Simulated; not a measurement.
A search over several starts for the lowest SCF solution of Co(GeH3)(CO)4 (C4H3CoGeO4) at the given spin, in a small basis.

```yaml
crystal:
  periodic: [false, false, false]
  atoms:
    - {symbol: Co, position_ang: [0.000446, 0.004916, -0.644311]}
    - {symbol: Ge, position_ang: [-0.000561, -0.013011, 1.769111]}
    - {symbol: H, position_ang: [0.740374, 1.224749, 2.301727]}
    - {symbol: H, position_ang: [0.703899, -1.279717, 2.282857]}
    - {symbol: H, position_ang: [-1.446766, 0.004224, 2.291547]}
    - {symbol: C, position_ang: [0.001228, 0.019219, -2.418161]}
    - {symbol: O, position_ang: [0.001560, 0.028643, -3.564310]}
    - {symbol: C, position_ang: [1.760291, -0.019749, -0.407941]}
    - {symbol: O, position_ang: [2.900772, -0.036101, -0.263154]}
    - {symbol: C, position_ang: [-0.861192, 1.537814, -0.396897]}
    - {symbol: O, position_ang: [-1.420116, 2.531000, -0.244887]}
    - {symbol: C, position_ang: [-0.898707, -1.510074, -0.420919]}
    - {symbol: O, position_ang: [-1.481227, -2.491914, -0.284651]}
basis:
  gaussian: {orbitals: def2-SVP, initial_orbitals: start.molden}
hamiltonian: {xc: pbe, dispersion: d4}
output: {orbitals: {seedname: orbitals}}
```

The file start.molden holds the orbitals of an earlier run on this structure, at another level or in another basis.

```sh
$ dft run in.yaml --threads 4 --pin off --events-out ev --progress --plain --max-ram 4787MiB
```

Output, abridged:

```
Functional definition: PBE
2115 factors; their error is unknown
mean field evaluation 1: about -106484.1878 eV, gradient 8.0e0 eV
mean field evaluation 2: about -106484.2832 eV, gradient 9.5e-2 eV
mean field evaluation 4: about -106484.2010 eV, gradient 1.3e-4 eV
mean field evaluation 8: about -106474.2404 eV, gradient 7.9e1 eV
mean field -106484.20096935 eV, -3913.2222080400 hartree, gradient 2.5e-5 eV, S^2 0.000000; 1 other end points of the search recorded, 0 dependent functions left out
reference -106484.20101255 eV, -3913.2222096276 hartree; 59, 59 occupied and 131, 131 virtual orbitals, 2115 factors
Total energy: -106484.65630335 eV, -3913.2389412558 hartree
```

Run time 2.8 s (4 threads of AMD EPYC 7R43 on a shared host).
